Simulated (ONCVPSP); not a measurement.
**How hard is this californium ONCV potential?**

| Quantity | Value |
| --- | --- |
| Element | californium (Cf) |
| Generator | ONCVPSP 4.0.1 |
| Type | optimised norm-conserving Vanderbilt (ONCV) |
| Functional | PBE |
| Relativity | fully relativistic |
| Frozen core | [Xe] 4f14 5d10 |
| Valence charge | 20 |
| Reference configuration | 5f10 6s2 6p6 7s2 |
| Partial waves | 6s+7s: rc 2.55 bohr, ncon 3, nbas 7, qcut 4.6 1/bohr, 2 projectors; 6p: rc 1.75 bohr, ncon 3, nbas 6, qcut 4.1 1/bohr, 2 projectors, debl 1.2 Ha; d scattering state at 0.16 Ha: rc 2.10 bohr, ncon 5, nbas 8, qcut 5.1 1/bohr, 2 projectors, debl 1.2 Ha; 5f: rc 1.00 bohr, ncon 4, nbas 7, qcut 9.7 1/bohr, 2 projectors, debl 2.8 Ha |
| Local potential | polynomial inside 0.90 bohr (lpopt 5, dvloc0 0 Ha) |
| Core correction | none |

Open shells are filled in proportion to 2j + 1.

In the d channel the program set the typed energies aside and used 0.050, 1.250 Ha (j = l + 1/2; the other j can differ).

Task: For each optimised wave give the share of its norm inside rc, the residual kinetic energy above qcut (Ha) and the cutoffs (Ha) for errors of 10, 1, 0.1 and 0.01 mHa per electron.

Result:

```csv
wave,norm inside rc,residual KE,10 mHa,1 mHa,0.1 mHa,0.01 mHa
6s,0.991,7.5e-07,3.2,4.3,5.7,8.5
7s,0.139,4.4e-06,2.5,4.0,8.1,9.9
6p j=3/2,0.557,6.4e-03,6.4,31.9,53.6,105.0
p projector 2 j=3/2,0.116,3.7e-03,4.2,12.1,36.0,76.3
6p j=1/2,0.755,1.9e-03,5.7,20.4,50.2,99.7
p projector 2 j=1/2,0.093,1.3e-03,5.3,10.5,27.1,44.3
d projector 1 j=5/2,0.310,7.0e-05,4.1,5.8,12.3,29.3
d projector 2 j=5/2,0.249,9.3e-04,5.1,11.0,58.9,67.9
d projector 1 j=3/2,0.354,1.5e-04,4.6,6.8,14.5,42.7
d projector 2 j=3/2,0.250,4.3e-04,5.4,7.6,51.7,65.7
5f j=7/2,0.424,5.9e-02,97.3,187.0,214.3,298.7
f projector 2 j=7/2,0.136,4.6e-02,56.7,107.3,252.8,292.4
5f j=5/2,0.453,7.1e-02,104.9,189.7,216.9,325.8
f projector 2 j=5/2,0.135,5.1e-02,57.6,112.2,255.9,303.1
```

The occupied waves need 190 Ha and 217 Ha for 1 and 0.1 mHa. Note: ghosts flagged at negative energy: s at -397.4 eV, p3/2 at -206.9 eV, d5/2 at -23.2 eV, p1/2 at -137.3 eV, d3/2 at -8.7 eV (a further GHOST(-) flag falls on a real empty level of the atom); GHOST(+) flagged for s at 62.4 eV. A true bound ghost makes a file unfit for plane-wave use. 1 of 4 tests not solved or not reliable.

Run time: the ONCVPSP run behind this took 7.6 s on one thread (processor not recorded).
